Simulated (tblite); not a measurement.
A geometry optimisation, step by step.

C₇H₆BrN.
Bonds: C1–N2 (double), N2–C3, C3–C4 (aromatic), C4–C5 (aromatic), C5–C6 (aromatic), C6–Br7, C6–C8 (aromatic), C8–C9 (aromatic), C3–C9 (aromatic). Hydrogens: H10, H11 on C1; H12 on C4; H13 on C5; H14 on C8; H15 on C9.

Computed with GFN2-xTB (tblite), gas phase: L-BFGS steps from a force-field or distance-geometry start until the largest atomic force falls under 0.01 eV/Å. 12 of its 46 geometries are shown.

Step 0: E = -680.4057 eV, largest atomic force 2.408 eV/Å
```
atom  x, y, z in Å  |  force x, y, z in eV/Å
C1      2.897   -0.426    0.066   -1.941   1.035   0.979
N2      1.971    0.216    0.688    1.062  -0.156  -0.510
C3      0.600    0.218    0.375    1.688  -0.660  -0.406
C4      0.034   -0.953   -0.083   -0.840  -0.977  -0.293
C5     -1.307   -1.030   -0.403   -0.782   0.222  -0.137
C6     -2.136    0.096   -0.310    1.355   0.111   0.396
Br7    -3.976    0.032   -0.767    0.151  -0.002   0.035
C8     -1.536    1.275    0.149   -0.459   0.151  -0.084
C9     -0.200    1.340    0.483    0.392   0.625   0.394
H10     2.704   -1.043   -0.806    0.090  -0.031  -0.237
H11     3.918   -0.349    0.420   -0.264   0.016   0.076
H12     0.612   -1.864   -0.174    0.074   0.139   0.070
H13    -1.740   -1.957   -0.749    0.069  -0.070  -0.002
H14    -2.109    2.183    0.249   -0.212  -0.014  -0.054
H15     0.262    2.269    0.839   -0.381  -0.389  -0.227
```

Step 4: E = -680.5719 eV, largest atomic force 0.261 eV/Å
```
atom  x, y, z in Å  |  force x, y, z in eV/Å
C1      2.863   -0.411    0.079   -0.193   0.160   0.071
N2      1.976    0.243    0.692   -0.056  -0.107  -0.225
C3      0.629    0.196    0.343   -0.026   0.025   0.003
C4      0.015   -0.980   -0.088    0.095  -0.123  -0.078
C5     -1.326   -1.034   -0.408    0.088  -0.009   0.031
C6     -2.095    0.112   -0.293    0.048  -0.030   0.002
Br7    -3.953    0.035   -0.760    0.226   0.084   0.077
C8     -1.521    1.293    0.157   -0.024  -0.031  -0.005
C9     -0.177    1.328    0.489   -0.063   0.144  -0.051
H10     2.706   -1.034   -0.809   -0.098   0.112   0.030
H11     3.885   -0.347    0.424   -0.033   0.042   0.121
H12     0.617   -1.869   -0.172    0.017  -0.178   0.000
H13    -1.746   -1.966   -0.752   -0.125   0.020   0.003
H14    -2.127    2.184    0.246    0.048  -0.045   0.023
H15     0.248    2.260    0.831    0.098  -0.063  -0.003
```

Step 8: E = -680.5945 eV, largest atomic force 0.131 eV/Å
```
atom  x, y, z in Å  |  force x, y, z in eV/Å
C1      2.849   -0.395    0.080    0.054   0.004  -0.026
N2      1.955    0.254    0.677    0.011   0.034   0.096
C3      0.618    0.190    0.327    0.020  -0.020  -0.013
C4      0.026   -1.002   -0.099   -0.029  -0.001  -0.005
C5     -1.317   -1.044   -0.407    0.009  -0.036  -0.021
C6     -2.073    0.109   -0.289   -0.006  -0.032  -0.016
Br7    -3.914    0.050   -0.747   -0.128   0.022  -0.014
C8     -1.516    1.295    0.159    0.027  -0.018  -0.024
C9     -0.174    1.331    0.479   -0.001  -0.032  -0.029
H10     2.689   -1.012   -0.809   -0.021   0.027  -0.054
H11     3.862   -0.338    0.447   -0.002   0.045   0.058
H12     0.621   -1.901   -0.171   -0.002   0.013   0.009
H13    -1.769   -1.962   -0.751   -0.031   0.001   0.025
H14    -2.127    2.179    0.250   -0.007   0.014   0.025
H15     0.265    2.251    0.829    0.107  -0.021  -0.010
```

Step 12: E = -680.5990 eV, largest atomic force 0.101 eV/Å
```
atom  x, y, z in Å  |  force x, y, z in eV/Å
C1      2.850   -0.387    0.080   -0.017   0.022   0.041
N2      1.955    0.254    0.686   -0.020  -0.066  -0.033
C3      0.620    0.186    0.323   -0.008  -0.027   0.010
C4      0.027   -1.006   -0.102   -0.042  -0.002  -0.008
C5     -1.318   -1.048   -0.410   -0.032   0.041   0.009
C6     -2.074    0.106   -0.291   -0.033   0.047  -0.011
Br7    -3.927    0.058   -0.745    0.048   0.003   0.026
C8     -1.513    1.293    0.154    0.016   0.001   0.000
C9     -0.170    1.329    0.472    0.001  -0.003  -0.008
H10     2.684   -0.997   -0.816    0.054   0.080   0.029
H11     3.858   -0.328    0.461    0.018  -0.001  -0.026
H12     0.621   -1.905   -0.168   -0.010   0.002   0.004
H13    -1.780   -1.964   -0.746    0.014  -0.024   0.010
H14    -2.125    2.177    0.256    0.025  -0.028  -0.005
H15     0.288    2.241    0.824   -0.014  -0.045  -0.039
```

Step 16: E = -680.6023 eV, largest atomic force 0.086 eV/Å
```
atom  x, y, z in Å  |  force x, y, z in eV/Å
C1      2.853   -0.377    0.087    0.030  -0.009  -0.015
N2      1.946    0.244    0.693   -0.009  -0.006   0.068
C3      0.617    0.175    0.320   -0.014  -0.009  -0.003
C4      0.018   -1.012   -0.106    0.004  -0.012   0.011
C5     -1.327   -1.048   -0.413    0.025  -0.046   0.004
C6     -2.078    0.110   -0.296    0.033  -0.040   0.015
Br7    -3.929    0.066   -0.737   -0.021   0.011   0.007
C8     -1.508    1.292    0.150   -0.023   0.007  -0.005
C9     -0.166    1.321    0.464   -0.016   0.001   0.002
H10     2.694   -0.967   -0.820    0.058  -0.001  -0.063
H11     3.860   -0.318    0.469    0.021   0.011   0.013
H12     0.616   -1.909   -0.166   -0.045  -0.042  -0.016
H13    -1.786   -1.969   -0.739   -0.019   0.018  -0.007
H14    -2.119    2.173    0.259    0.000   0.065  -0.012
H15     0.306    2.226    0.811   -0.024   0.053   0.000
```

Step 20: E = -680.6065 eV, largest atomic force 0.136 eV/Å
```
atom  x, y, z in Å  |  force x, y, z in eV/Å
C1      2.861   -0.365    0.094   -0.028   0.020  -0.020
N2      1.937    0.217    0.715    0.080  -0.049  -0.098
C3      0.611    0.160    0.321    0.058  -0.006   0.042
C4      0.009   -1.025   -0.106    0.019  -0.002   0.020
C5     -1.336   -1.054   -0.412   -0.019   0.040   0.016
C6     -2.080    0.108   -0.297   -0.053   0.053   0.036
Br7    -3.936    0.079   -0.723   -0.015  -0.015  -0.003
C8     -1.507    1.293    0.142    0.039  -0.003   0.009
C9     -0.164    1.313    0.455    0.041   0.014   0.023
H10     2.730   -0.920   -0.841    0.004   0.047   0.012
H11     3.869   -0.302    0.482   -0.060   0.006   0.052
H12     0.595   -1.928   -0.168    0.018  -0.039  -0.001
H13    -1.801   -1.972   -0.732   -0.044  -0.017  -0.032
H14    -2.108    2.184    0.257    0.013  -0.045  -0.057
H15     0.316    2.219    0.792   -0.052  -0.005   0.002
```

Step 25: E = -680.6109 eV, largest atomic force 0.048 eV/Å
```
atom  x, y, z in Å  |  force x, y, z in eV/Å
C1      2.877   -0.345    0.094    0.009   0.005  -0.004
N2      1.931    0.182    0.727   -0.017   0.016   0.013
C3      0.611    0.135    0.326   -0.016   0.021  -0.037
C4     -0.005   -1.044   -0.103   -0.016   0.005   0.014
C5     -1.353   -1.056   -0.407    0.008  -0.022   0.022
C6     -2.088    0.111   -0.289    0.022  -0.043  -0.002
Br7    -3.947    0.093   -0.705    0.002  -0.002   0.000
C8     -1.496    1.290    0.135   -0.018  -0.001   0.007
C9     -0.153    1.299    0.446   -0.021  -0.016   0.014
H10     2.776   -0.846   -0.873    0.013   0.005  -0.026
H11     3.868   -0.281    0.518    0.015  -0.031   0.003
H12     0.570   -1.957   -0.170   -0.007   0.043   0.009
H13    -1.829   -1.970   -0.729   -0.006   0.015  -0.006
H14    -2.088    2.186    0.237    0.007   0.023  -0.031
H15     0.323    2.211    0.770    0.024  -0.017   0.024
```

Step 29: E = -680.6119 eV, largest atomic force 0.032 eV/Å
```
atom  x, y, z in Å  |  force x, y, z in eV/Å
C1      2.879   -0.343    0.092   -0.015  -0.001   0.002
N2      1.931    0.179    0.725    0.013  -0.007  -0.017
C3      0.610    0.135    0.323    0.002   0.001   0.024
C4     -0.008   -1.044   -0.100    0.006  -0.005  -0.015
C5     -1.355   -1.059   -0.402   -0.009   0.012  -0.003
C6     -2.088    0.109   -0.287   -0.017   0.016   0.004
Br7    -3.948    0.092   -0.704    0.000  -0.004  -0.005
C8     -1.497    1.289    0.136    0.000   0.018  -0.005
C9     -0.155    1.298    0.449    0.005   0.014  -0.007
H10     2.784   -0.837   -0.880    0.007   0.022   0.007
H11     3.869   -0.286    0.523   -0.013  -0.019  -0.009
H12     0.569   -1.954   -0.168    0.026  -0.018   0.004
H13    -1.833   -1.968   -0.731    0.001  -0.029   0.010
H14    -2.085    2.189    0.227   -0.010   0.004  -0.008
H15     0.325    2.207    0.773    0.004  -0.005   0.016
```

Step 33: E = -680.6123 eV, largest atomic force 0.025 eV/Å
```
atom  x, y, z in Å  |  force x, y, z in eV/Å
C1      2.881   -0.339    0.092    0.002  -0.002  -0.005
N2      1.928    0.173    0.727   -0.010  -0.009   0.015
C3      0.608    0.131    0.324   -0.001   0.001  -0.011
C4     -0.011   -1.047   -0.100    0.003   0.003   0.005
C5     -1.359   -1.061   -0.400    0.012   0.000   0.000
C6     -2.091    0.109   -0.285    0.013  -0.005  -0.007
Br7    -3.950    0.095   -0.701   -0.002  -0.001  -0.004
C8     -1.496    1.290    0.133    0.004   0.000  -0.007
C9     -0.154    1.296    0.447    0.000  -0.004   0.004
H10     2.795   -0.817   -0.888   -0.012   0.003  -0.016
H11     3.868   -0.288    0.529    0.000  -0.007   0.004
H12     0.568   -1.958   -0.167   -0.007   0.008  -0.004
H13    -1.839   -1.971   -0.727    0.008   0.010   0.021
H14    -2.083    2.192    0.219   -0.002  -0.003   0.000
H15     0.330    2.203    0.774   -0.008   0.006   0.006
```

Step 37: E = -680.6126 eV, largest atomic force 0.025 eV/Å
```
atom  x, y, z in Å  |  force x, y, z in eV/Å
C1      2.879   -0.340    0.090   -0.006  -0.005   0.004
N2      1.927    0.169    0.728    0.021   0.002   0.005
C3      0.608    0.133    0.324    0.017   0.012   0.008
C4     -0.009   -1.046   -0.100    0.002   0.011   0.000
C5     -1.357   -1.060   -0.398   -0.011  -0.001   0.008
C6     -2.089    0.110   -0.286   -0.010   0.008  -0.014
Br7    -3.950    0.092   -0.703    0.021   0.000   0.001
C8     -1.496    1.292    0.130   -0.002  -0.007   0.004
C9     -0.154    1.297    0.449   -0.001   0.004   0.000
H10     2.792   -0.811   -0.894   -0.011   0.013   0.000
H11     3.866   -0.297    0.529   -0.006  -0.004  -0.003
H12     0.570   -1.955   -0.167   -0.002  -0.004  -0.002
H13    -1.836   -1.972   -0.719   -0.015  -0.019  -0.005
H14    -2.084    2.193    0.214    0.011  -0.007   0.003
H15     0.328    2.203    0.782   -0.009  -0.004  -0.008
```

Step 41: E = -680.6128 eV, largest atomic force 0.013 eV/Å
```
atom  x, y, z in Å  |  force x, y, z in eV/Å
C1      2.879   -0.340    0.089    0.002   0.006   0.001
N2      1.928    0.166    0.731   -0.008   0.003   0.001
C3      0.609    0.133    0.325   -0.007  -0.006   0.001
C4     -0.009   -1.045   -0.100   -0.002  -0.005   0.004
C5     -1.358   -1.061   -0.397    0.005  -0.006  -0.004
C6     -2.088    0.110   -0.289    0.007  -0.008   0.008
Br7    -3.948    0.093   -0.704   -0.010   0.002  -0.008
C8     -1.495    1.292    0.129    0.004  -0.001   0.000
C9     -0.154    1.297    0.449    0.003  -0.001   0.002
H10     2.791   -0.801   -0.899   -0.007   0.006   0.002
H11     3.864   -0.301    0.530    0.008  -0.009  -0.006
H12     0.570   -1.955   -0.167   -0.001   0.003   0.003
H13    -1.837   -1.974   -0.714    0.001   0.005  -0.002
H14    -2.083    2.193    0.211    0.003   0.002   0.002
H15     0.327    2.203    0.783    0.000   0.009  -0.004
```

Step 45: E = -680.6129 eV, largest atomic force 0.009 eV/Å
```
atom  x, y, z in Å  |  force x, y, z in eV/Å
C1      2.879   -0.339    0.089   -0.004   0.001  -0.002
N2      1.927    0.164    0.733    0.004  -0.005   0.006
C3      0.609    0.133    0.326    0.004   0.002   0.001
C4     -0.009   -1.046   -0.099    0.002  -0.001   0.004
C5     -1.358   -1.062   -0.396   -0.002   0.006   0.004
C6     -2.088    0.109   -0.289   -0.008   0.004   0.002
Br7    -3.948    0.093   -0.706    0.007   0.001  -0.003
C8     -1.494    1.291    0.128   -0.004   0.000   0.003
C9     -0.153    1.297    0.449   -0.002   0.000   0.000
H10     2.790   -0.793   -0.901   -0.003   0.000  -0.004
H11     3.865   -0.306    0.530   -0.005   0.002  -0.002
H12     0.570   -1.955   -0.166    0.006  -0.006   0.004
H13    -1.838   -1.975   -0.712    0.004   0.001  -0.006
H14    -2.081    2.193    0.210   -0.002  -0.002  -0.002
H15     0.326    2.204    0.782    0.002  -0.004  -0.005
```

**Question.** Summarise the path.

**Answer.** The energy falls by 19.99 kJ/mol from step 0 to step 45; nine tenths of that is first reached at step 8. It falls at every step. The largest force goes from 2.408 to 0.009 eV/Å. Among the bonds C1=N2 changes most, from 1.288 to 1.254 Å; the atoms move by 0.112 Å rms after alignment.

The cost below is that of the whole relaxation. On one thread of an Arm Neoverse V2, no GPU, on a shared host, this took 0.27 s wall.
